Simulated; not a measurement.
Reaction (cleavage of the B–Si bond): `C[SiH2]B(O)O` + NH₃ → `NB(O)O` + `C[SiH3]`

Calculated with an electronic-structure code (gas phase, PBE0-D4/def2-TZVP geometries, no zero-point term in ΔE). CBS: MP2 limit from def2 TZ/QZ plus the TZ coupled-cluster correction, frozen cores. This one scheme is used for every species. DFT in def2-TZVPP. B3LYP here is the variant with VWN-RPA as its local correlation; programs differ in this. Each species was taken in one conformer, which may not be the lowest.

`C[SiH2]B(O)O`:

```xyz
12

C     0.136    1.551   -0.913
Si    0.848    0.001   -0.119
B    -0.607   -1.145    0.745
O    -1.921   -0.783    0.722
O    -0.356   -2.320    1.385
H     0.921    2.155   -1.371
H    -0.371    2.174   -0.171
H    -0.584    1.295   -1.695
H     1.866    0.386    0.904
H     1.579   -0.797   -1.149
H    -2.080    0.045    0.267
H     0.570   -2.564    1.395
```

NH₃:

```xyz
4

N     0.224   -0.013    0.171
H     0.335   -0.609   -0.640
H    -0.624   -0.305    0.641
H     0.065    0.927   -0.171
```

`NB(O)O`:

```xyz
8

N    -1.130    0.167   -0.213
B     0.264    0.059   -0.018
O     1.076    0.999   -0.600
O     0.863   -0.936    0.723
H    -1.810   -0.465    0.165
H    -1.518    0.912   -0.762
H     1.999    0.831   -0.404
H     0.255   -1.567    1.108
```

`C[SiH3]`:

Cartesian coordinates in Å:
```
C 0.385 0.287 0.863
Si -0.345 -0.257 -0.772
H 1.121 1.080 0.714
H 0.882 -0.548 1.362
H -0.393 0.666 1.528
H -1.019 0.883 -1.452
H -1.349 -1.336 -0.567
H 0.717 -0.776 -1.676
```

CCSD(T)/CBS gives -28.2 kcal/mol.

Task: Another level gave -24.7 kcal/mol. Which?
A. r2SCAN/def2-TZVPP
B. B3LYP/def2-TZVPP
C. PBE-D4/def2-TZVPP
D. PBE0-D4/def2-TZVPP

Result: C. PBE-D4 -24.7, B3LYP -29.8, r2SCAN -28.3, PBE0-D4 -27.1 kcal/mol.

Largest T1 diagnostic among the species: 0.013.

In def2-TZVPP, CCSD(T) changes the Hartree–Fock value by +7.0 kcal/mol (the triples alone add +1.2 kcal/mol) and MP2 changes it by +5.9 kcal/mol. From PBE to PBE0 (25 % exact exchange), in def2-TZVPP and without D4, ΔE moves by −2.3 kcal/mol.

CCSD(T)/CBS has its own doubt, a few kJ/mol and more with outer-core shells, so smaller differences from it don't rank the levels.

Wall times of runs on species here (4 to 12 atoms): PBE0-D4/def2-TZVPP single point (4 runs), 0.46 to 3.4 s each on 2 to 4 threads; PBE-D4/def2-TZVPP single point (4 runs), 0.75 to 2.8 s each on 2 to 4 threads; CCSD(T)/def2-TZVPP single point (4 runs), 1.6 s to 3.6 min each on 2 to 4 threads, plus one NVIDIA H100 GPU for one of the runs; PBE0-D4/def2-TZVP relaxation (4 runs), 2.4 s to 2.2 min each on 2 to 4 threads; PBE0-D4/def2-TZVP vibrational analysis (3 runs), 7.5 s to 2.7 min each on 2 to 4 threads. They ran on various AMD EPYC and Arm Neoverse processors (where recorded). Some hosts and some GPUs were shared with other jobs. The program was a development build.
